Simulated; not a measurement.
The molybdenum ion Mo3+, configuration [Kr] 4d3. All-electron calculation, scalar-relativistic Kohn-Sham, MS2 meta-GGA, spin-polarised, spherical densities, finite nucleus; open shells are filled with parallel spins first (spin-orbit coupling, left out, can overturn this in heavy ions); meta-GGA in the generalised Kohn-Sham scheme; Fermi nuclear charge, rms radius 4.4091 fm. Program: a radial shooting solver on a logarithmic mesh with Libxc functionals.

Normalised radial functions P(r) = r R(r), r in bohr:

```
   r/bohr * 4s down (the largest magnitude, 1.11, reaches the edge; | marks zero)
 0.004557                             |  *
 0.005981                             |   *
 0.007788                             |   *
  0.01022                             |    *
  0.01331                             |    *
  0.01747                             |     *
  0.02275                             |    *
  0.02986                             |   *
  0.03889                             | *
  0.05104                           * |
  0.06646                       *     |
  0.08724                    *        |
   0.1136                    *        |
   0.1491                        *    |
   0.1942                             |  *
   0.2548                             |          *
   0.3318                             |             *
   0.4356                             |       *
   0.5672                       *     |
   0.7444        *                    |
   0.9694  *                          |
    1.272      *                      |
    1.657                *            |
    2.175                        *    |
    2.832                            *|
    3.717                             *
     4.84                             *
```

4s down: eigenvalue -96.482 eV, 3 radial nodes at r = 0.0445, 0.179, 0.512 bohr, <r> = 1.10 bohr, 90 % of the charge inside 1.59 bohr.

Run time: the calculation behind this took 0.18 s of wall time on one thread (processor not recorded).
